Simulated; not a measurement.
All-electron atom: Am I in [Rn] 5f7 7s2. All-electron calculation, scalar-relativistic Kohn-Sham, PBE, spin-polarised, spherical densities, finite nucleus; open shells are filled with parallel spins first (spin-orbit coupling, left out, can overturn this in heavy ions); Fermi nuclear charge, rms radius 5.9048 fm. Program: a radial shooting solver on a logarithmic mesh with Libxc functionals.

Radial electron density D(r) = 4 pi r^2 rho(r):

| r (bohr) | D(r) (e/bohr) | spin D(r) |
|---|---|---|
| 0.0024 | 70.65 | 0.0000253 |
| 0.002839 | 82.68 | 0.0000274 |
| 0.003359 | 95.25 | 0.0000282 |
| 0.003973 | 107.7 | 0.0000266 |
| 0.0047 | 119.3 | 0.0000209 |
| 0.00556 | 129.0 | 0.00000918 |
| 0.006577 | 135.7 | -0.0000115 |
| 0.00778 | 138.6 | -0.0000449 |
| 0.009203 | 137.4 | -0.0000955 |
| 0.01089 | 132.8 | -0.000170 |
| 0.01288 | 126.5 | -0.000276 |
| 0.01523 | 121.9 | -0.000427 |
| 0.01802 | 122.4 | -0.000646 |
| 0.02132 | 130.8 | -0.000974 |
| 0.02522 | 147.2 | -0.00147 |
| 0.02983 | 167.5 | -0.00223 |
| 0.03529 | 183.8 | -0.00325 |
| 0.04174 | 188.3 | -0.00421 |
| 0.04938 | 178.3 | -0.00368 |
| 0.05841 | 160.8 | 0.00238 |
| 0.0691 | 149.5 | 0.0232 |
| 0.08174 | 155.2 | 0.0763 |
| 0.09669 | 172.9 | 0.188 |
| 0.1144 | 182.6 | 0.389 |
| 0.1353 | 167.8 | 0.692 |
| 0.1601 | 136.2 | 1.06 |
| 0.1893 | 114.8 | 1.39 |
| 0.224 | 119.2 | 1.50 |
| 0.2649 | 132.5 | 1.26 |
| 0.3134 | 125.9 | 0.681 |
| 0.3708 | 95.16 | 0.106 |
| 0.4386 | 62.82 | 0.0409 |
| 0.5188 | 47.05 | 0.885 |
| 0.6137 | 43.69 | 2.58 |
| 0.726 | 39.72 | 4.52 |
| 0.8588 | 31.19 | 5.86 |
| 1.016 | 22.43 | 6.13 |
| 1.202 | 16.48 | 5.39 |
| 1.422 | 12.47 | 4.07 |
| 1.682 | 8.903 | 2.66 |
| 1.989 | 5.626 | 1.54 |
| 2.353 | 3.178 | 0.805 |
| 2.784 | 1.758 | 0.397 |
| 3.293 | 1.077 | 0.185 |
| 3.895 | 0.7363 | 0.0720 |
| 4.608 | 0.4912 | 0.0139 |
| 5.451 | 0.2823 | -0.00852 |
| 6.448 | 0.1320 | -0.0110 |
| 7.628 | 0.04890 | -0.00680 |
| 9.023 | 0.01376 | -0.00276 |
| 10.67 | 0.002798 | -0.000747 |
| 12.63 | 0.0003936 | -0.000132 |

D(r) has 4 maxima, at r = 0.00803, 0.0404, 0.113, 0.278 bohr, and minima at 0.0164, 0.0713, 0.199 bohr, inside which lie 1.83, 10.80, 30.13 electrons.

The calculation behind this needed 0.44 s on one thread (processor not recorded).
